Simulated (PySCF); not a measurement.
Screening by computed properties: pick the candidate that meets the target.

Species are written as SMILES; each is one conformer at its optimised geometry, gas phase, non-relativistic unless stated. Electronic properties by PySCF.

Dipoles, sizes and rotational constants follow the conformer. The torsions of the flexible species, by atom-mapped SMILES:
- `[CH:1]#[C:2][Si@@:3]([F:4])([C:5]#[C:6][CH3:7])[N:8]([SiH3:9])[SiH3:10]`: C2–Si3–N8–Si9 142°
- `[CH3:1][Si:2]([SiH3:3])([SiH3:4])[SiH2:5][CH2:6][Cl:7]`: C1–Si2–Si5–C6 -163°, Si2–Si5–C6–Cl7 -47°
- `[CH3:1][CH2:2][CH2:3][C:4]#[C:5][C:6]1=[CH:7][CH2:8][SiH2:9]1`: C1–C2–C3–C4 65°
- `[F:1][CH2:2][SiH2:3][Si@@H:4]([SiH3:5])[SiH2:6][SiH3:7]`: F1–C2–Si3–Si4 52°, C2–Si3–Si4–Si5 -169°, Si3–Si4–Si6–Si7 -56°
- `[CH2:1]=[CH:2][C:3]1=[CH:4][C:5]([CH3:6])=[CH:7][CH2:8][SiH2:9]1`: C1–C2–C3–C4 180°

Task: Wanted: dipole moment above 2.3 D (PBE0/pcSseg-1) and HOMO–LUMO gap below 7.3 eV (PBE0/pcSseg-1), at GFN2-xTB geometries. Which candidate meets both?
A. `[SiH2]([Si@H]([SiH3])[SiH2]CF)[SiH3]`
B. `CCCC#CC1=CC[SiH2]1`
C. `C[Si]([SiH3])([SiH3])[SiH2]CCl`
D. `C#C[Si@@](F)(C#CC)N([SiH3])[SiH3]`
E. `C=CC1=CC(C)=CC[SiH2]1`

Result: D. Computed values:
| species | dipole moment | HOMO–LUMO gap |
| --- | --- | --- |
| CCCC#CC1=CC[SiH2]1 | 0.19 D | 5.88 eV |
| C=CC1=CC(C)=CC[SiH2]1 | 0.92 D | 4.54 eV |
| [SiH2]([Si@H]([SiH3])[SiH2]CF)[SiH3] | 1.55 D | 7.48 eV |
| C[Si]([SiH3])([SiH3])[SiH2]CCl | 2.03 D | 7.03 eV |
| C#C[Si@@](F)(C#CC)N([SiH3])[SiH3] | 2.61 D | 6.83 eV |

Cost: 5 timed runs behind this (PBE0/pcSseg-1 NMR shielding; inputs of 20 to 21 atoms) needed 46 s to 1.8 min of wall time each (median 66 s), on one thread of Arm Neoverse N1 or Arm Neoverse V1. The hosts were shared, so the times are rough.
